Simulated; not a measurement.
Results of a calculation; reference values are marked as such.
Fm+, 99 electrons, occupied as [Rn] 5f12 6d1 (not the ground configuration).

Code: a radial shooting solver on a logarithmic mesh with Libxc functionals. Model: scalar-relativistic Kohn-Sham, PBEsol, spin-polarised, spherical densities, point nucleus; open shells are filled with parallel spins first (spin-orbit coupling, left out, can overturn this in heavy ions).

Energy parts (Ry):
| part | energy |
|---|---|
| total | -69450.4814 |
| kinetic | 85347.5223 |
| electron-nucleus | -179202.7877 |
| Hartree | 25490.5687 |
| exchange-correlation | -1085.7847 |

Orbitals (lengths in bohr, moments of r in powers of bohr):
\begin{tabular}{lrrr}
orbital & occ. & eigenvalue (Ry) & <r> \\ \hline
1s up & 1 & -10506.99 & 0.01196 \\
1s down & 1 & -10506.99 & 0.01196 \\
2s up & 1 & -2030.496 & 0.05021 \\
2s down & 1 & -2030.494 & 0.05021 \\
2p up & 3 & -1627.741 & 0.04812 \\
2p down & 3 & -1627.740 & 0.04812 \\
3s up & 1 & -526.1237 & 0.1299 \\
3s down & 1 & -526.1035 & 0.1299 \\
3p up & 3 & -416.5969 & 0.1364 \\
3p down & 3 & -416.5754 & 0.1364 \\
3d up & 5 & -334.5449 & 0.1247 \\
3d down & 5 & -334.5274 & 0.1247 \\
4s up & 1 & -140.5273 & 0.2791 \\
4s down & 1 & -140.5133 & 0.2791 \\
4p up & 3 & -104.9347 & 0.3048 \\
4p down & 3 & -104.9226 & 0.3048 \\
4d up & 5 & -73.68398 & 0.3150 \\
4d down & 5 & -73.67039 & 0.3150 \\
4f up & 7 & -42.07152 & 0.3047 \\
4f down & 7 & -42.05120 & 0.3047 \\
5s up & 1 & -32.59961 & 0.5660 \\
5s down & 1 & -32.53839 & 0.5657 \\
5p up & 3 & -21.19495 & 0.6434 \\
5p down & 3 & -21.11851 & 0.6430 \\
5d up & 5 & -10.49958 & 0.7435 \\
5d down & 5 & -10.41247 & 0.7430 \\
5f up & 7 & -0.83948 & 1.119 \\
5f down & 5 & -0.75071 & 1.124 \\
6s up & 1 & -4.89058 & 1.250 \\
6s down & 1 & -4.80738 & 1.252 \\
6p up & 3 & -2.30369 & 1.609 \\
6p down & 3 & -2.22964 & 1.611 \\
6d up & 1 & -0.44290 & 3.083 \\
6d down & 0 & -0.37661 & 3.117 \\
\end{tabular}

The highest occupied level is 6d up at -6.026 eV. Summed over all electrons, <r^2> = 65.02 bohr^2, which gives a Langevin (diamagnetic) susceptibility term of -51.5 x 10^-6 cm^3/mol.

The calculation behind this took 0.53 s of wall time on one thread (processor not recorded).
